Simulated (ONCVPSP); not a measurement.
## Scattering properties, ONCV potential for lead

lead, optimised norm-conserving Vanderbilt (ONCV), made with ONCVPSP 4.0.1 (LDA (Perdew-Zunger), scalar-relativistic). Core [Kr] 4d10 4f14, reference 5s2 5p6 5d10 6s2 6p2. Waves: 5s+6s: rc 1.30 bohr, ncon 3, nbas 7, qcut 7.7 1/bohr, 2 projectors; 5p+6p: rc 1.85 bohr, ncon 4, nbas 7, qcut 9.4 1/bohr, 2 projectors; 5d: rc 1.65 bohr, ncon 4, nbas 9, qcut 11.3 1/bohr, 2 projectors, debl 0.8 Ha. Local part: polynomial inside 1.05 bohr (lpopt 5, dvloc0 0 Ha). Core correction: Teter function, fcfact 3.75, rcfact 1.6.

The phase is arctan(r·R′/R) of the radial function R(r), unwrapped; energies in Ha, scanned from -7 to 5 Ha. A pole is an energy at which the radial function vanishes at the test radius. The pseudo phase is shifted by a multiple of π to meet the all-electron one at the reference energy, and phase errors are pseudo minus all-electron; the curves can meet again beyond the range given. Levels narrower than the energy grid can be missing from the lists of poles.

Task: For each channel, where are the poles, and over which energies does the pseudopotential scatter like the atom?

Result:

```json
{"channel": "s", "radius (bohr)": "1.32", "reference energy (Ha)": "-0.45", "poles, all-electron": "-4.40", "poles, pseudo": "-4.40", "unbroken range about the reference energy with phases within 0.05 rad": "below 3.5", "phase error 1 Ha above the reference energy (rad)": "-0.001"}
{"channel": "p", "radius (bohr)": "1.88", "reference energy (Ha)": "-0.14", "poles, all-electron": "-3.02, 4.14", "poles, pseudo": "-3.02, 4.07", "unbroken range about the reference energy with phases within 0.05 rad": "the whole range", "phase error 1 Ha above the reference energy (rad)": "-0.001"}
{"channel": "d", "radius (bohr)": "1.67", "reference energy (Ha)": "-0.78", "poles, all-electron": "0.18", "poles, pseudo": "0.18", "unbroken range about the reference energy with phases within 0.05 rad": "below 2.6", "phase error 1 Ha above the reference energy (rad)": "+0.000"}
```

Note: ghosts flagged at negative energy: d at -15.0 eV; GHOST(+) flagged for s at 146.2 eV. A true bound ghost makes a file unfit for plane-wave use.

Phases in the s channel:

```tsv
E (Ha)	all-electron	pseudo
-6.96	0.765	0.764
-6.64	0.455	0.453
-6.32	-0.105	-0.106
-6.00	-0.730	-0.730
-5.68	-1.112	-1.112
-5.36	-1.315	-1.315
-5.04	-1.435	-1.435
-4.72	-1.514	-1.514
-4.40	-1.571	-1.571
-4.08	-1.615	-1.615
-3.76	-1.651	-1.651
-3.44	-1.683	-1.683
-3.12	-1.711	-1.712
-2.80	-1.738	-1.738
-2.48	-1.764	-1.765
-2.16	-1.791	-1.791
-1.84	-1.818	-1.819
-1.52	-1.848	-1.848
-1.20	-1.880	-1.880
-0.88	-1.916	-1.916
-0.56	-1.957	-1.957
-0.24	-2.006	-2.006
0.08	-2.065	-2.065
0.40	-2.138	-2.139
0.72	-2.231	-2.232
1.04	-2.352	-2.355
1.36	-2.512	-2.518
1.68	-2.721	-2.733
2.00	-2.982	-3.002
2.32	-3.271	-3.302
2.64	-3.547	-3.587
2.96	-3.777	-3.822
3.28	-3.955	-4.003
3.60	-4.089	-4.141
3.92	-4.191	-4.247
4.24	-4.269	-4.335
4.56	-4.331	-4.413
4.88	-4.381	-4.494
```

Time and hardware: the ONCVPSP run behind this needed 4 s (wall time) on one thread (processor not recorded).
